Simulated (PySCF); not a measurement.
Someone meant to run CCSD/6-31G run with PySCF on C3H7O, doublet, at a GFN2-xTB geometry.

Here is a job for PySCF.
```python
from pyscf import gto, scf, cc

mol = gto.Mole()
mol.atom = '''
O 
C  1 1.409594
C  1 1.359771 2 116.111077
C  2 1.520285 1 108.697611 3 -176.459059
H  2 1.100551 1 109.773653 3 -55.467817
H  2 1.100458 5 107.866224 1 -119.395257
H  3 1.076168 1 119.395922 2 20.120315
H  3 1.071449 7 121.166584 1 -151.318060
H  4 1.086520 2 109.899696 6 60.828420
H  4 1.086702 9 108.538345 2 -120.356351
H  4 1.086227 9 109.214829 10 -118.950339
'''
mol.basis = '6-31g'
mol.verbose = 4
mol.build()

mf = scf.UHF(mol)
mf.kernel()

mycc = cc.CCSD(mf)
mycc.kernel()
print('E(CCSD) = %.10f' % mycc.e_tot)
mf.analyze()
```

It wrote (shortened):

```
Traceback (most recent call last):
  File "input.py", line 19, in <module>
  File "site-packages/pyscf/gto/mole.py", line 2604, in build
  File "site-packages/pyscf/gto/mole.py", line 2392, in nelec
RuntimeError: Electron number 33 and spin 0 are not consistent
Note mol.spin = 2S = Nalpha - Nbeta, not 2S+1
```

Problem. Find the mistake and give the fix.

Solution. spin was left out for an open shell. The program stops before any SCF cycle: `RuntimeError: Electron number 33 and spin 0 are not consistent`. Mend: spin=1.
```diff
 mol.basis = '6-31g'
+mol.spin = 1
 mol.build()
```
The mended run converges to -192.81318 Eh.
